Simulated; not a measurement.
Conformers of `CC(C)[O][GaH][Cl]`, each relaxed with PBE0-D4/def2-TZVP. CBS adds the triple-zeta coupled-cluster correction to the MP2 limit.

Outer-core shells of Ga are correlated without core-valence functions. Scalar relativity is left out up to krypton. Spin–orbit coupling is left out.

Not all of them had a frequency check.

Conformer A:

Z-matrix (Å, degrees):
```
C
C 1 1.517
H 1 1.092 2 110.4
H 1 1.093 2 111.1 3 -120.2
H 1 1.096 2 110.7 3 120.3
C 2 1.517 1 112.2 3 -179.0
O 2 1.416 1 111.3 3 -53.5
H 2 1.097 1 108.3 3 61.6
H 6 1.092 2 110.4 1 178.9
H 6 1.093 2 111.1 1 -60.9
H 6 1.096 2 110.7 1 58.7
Ga 7 1.771 2 125.2 1 -63.1
Cl 12 2.134 7 111.0 2 179.9
H 12 1.549 7 128.4 2 0.0
```

Conformer B:

Cartesian coordinates in Å:
```
C 0.401 1.256 0.778
C -0.293 -0.093 0.773
C 0.679 -1.241 0.583
O -1.333 -0.133 -0.188
Ga -1.255 0.012 -1.946
Cl 0.642 0.291 -2.920
H 0.942 1.417 -0.159
H 1.121 1.317 1.597
H -0.329 2.058 0.904
H -0.798 -0.224 1.739
H 0.144 -2.193 0.572
H 1.227 -1.134 -0.358
H 1.408 -1.269 1.396
H -2.557 -0.064 -2.771
```

**Question.** Which is lowest in electronic energy at CCSD(T)/CBS (frozen core, def2 sets), and by how much? (Estimate.)

**Answer.** The calculation gave: B; A lies 5.6 kJ/mol higher.

**Question.** Give the energies relative to B (kJ/mol) with PBE-D4/def2-TZVPP, ωB97X-V/def2-TZVPP, PBE0/def2-TZVPP, B3LYP/def2-TZVPP, MP2/def2-TZVPP, MP2/def2-QZVPP, CCSD/CBS(def2). (Estimate.)

**Answer.** The calculation gave: 
```tsv
level	A
PBE-D4/def2-TZVPP	7.0
ωB97X-V/def2-TZVPP	6.3
PBE0/def2-TZVPP	4.6
B3LYP/def2-TZVPP	4.7
MP2/def2-TZVPP	6.0
MP2/def2-QZVPP	6.1
CCSD/CBS(def2)	5.1
```

B3LYP here is the variant with VWN-RPA as its local correlation; programs differ in this.

Wall times of runs on species here (14 atoms): PBE0-D4/def2-TZVPP single point (2 runs), 8.5 to 9.5 s each; wB97X-V/def2-TZVPP single point (2 runs), 8.5 to 12 s each; PBE-D4/def2-TZVPP single point (2 runs), 9.1 to 11 s each; MP2/def2-QZVPP single point (2 runs), 13 to 15 s each; CCSD(T)/def2-TZVPP single point (2 runs), 14 to 15 s each; PBE0-D4/def2-TZVP relaxation (2 runs), 43 s to 1.7 min each. They ran on one NVIDIA H100 GPU, with 2 threads of AMD EPYC 7R13. The hosts and some GPUs were shared, so the times are rough. The program was a development build.
